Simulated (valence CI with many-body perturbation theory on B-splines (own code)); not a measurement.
# Ra XXIV: calculated level list

Computed by configuration interaction combined with many-body perturbation theory (CI+MBPT): five valence electrons over a frozen Dirac-Fock core [Kr] 4d10 4f14, radial functions for each j: 9 s, 9 p, 8 d, 6 f, 3 g, 1 h, with the one-electron correlation potential Σ1 (screened to all orders), the two-electron term Σ2, the three-electron term Σ3, Breit, model QED; selected single and double excitations, second order for the rest (own B-spline code, finite nucleus).

No measured levels were compared; by estimate levels hold to about 250 cm⁻¹ or 0.2 % of their energy and the worst to 1 %, as in measured heavy ions of charge 2 to 7; those with d or f electrons hold less well. The list stops below the first excitations out of the core.

Levels 1 to 8 of 8, with energies above the lowest level, (5s^2 5p1/2^2 5p3/2) J=3/2. "Leading %" is the weight of the configuration and term that name the level; weights of strongly mixed levels are sums over their largest components and can fall short. In the jj column 3d3/2^4 stands for four electrons in 3d with j = 3/2. Lifetimes count E1, E2, E3, M1 and M2 decay at the calculated energies, and are blank where another channel may lead or the interval is too uncertain; long ones can be off by a factor of two.

```
No.  Configuration  Term    J  E (cm⁻¹)  Leading %      g  Lifetime                 Leading jj
  1         5s²5p³   ²P°  3/2         0         46  1.369            5s^2 5p1/2^2 5p3/2 (99 %)
  2         5s²5p³   ⁴S°  3/2    371140         54  1.457   1.02 μs  5s^2 5p1/2 5p3/2^2 (99 %)
  3         5s²5p³   ²D°  5/2    395390         99  1.198   3.87 μs  5s^2 5p1/2 5p3/2^2 (99 %)
  4         5s²5p³   ²P°  1/2    426140         99  0.663   1.40 μs  5s^2 5p1/2 5p3/2^2 (99 %)
  5       5s²5p²5d    ²D  3/2    730780         37  0.796    124 ps  5s^2 5p1/2^2 5d3/2 (96 %)
  6         5s²5p³   ²P°  3/2    802110         52  1.305    486 ns        5s^2 5p3/2^3 (98 %)
  7          5s5p⁴    ⁴P  5/2    806020         33  1.356   34.8 ps  5s^2 5p1/2^2 5d5/2 (52 %)
  8          5s5p⁴    ⁴P  5/2    862530         38  1.334   5.27 ps  5s 5p1/2^2 5p3/2^2 (51 %)
```

The ionisation energy to 5s²5p² ³P0 of the next ion comes out as 640.69 eV (NIST: 660 ± 30 eV (theoretical)). All 8 levels together are meant to be complete up to 885650 cm⁻¹.

Cost: the calculation behind this needed 1.9 min (wall time) on one thread of Arm Neoverse V2. The host was shared with other jobs.
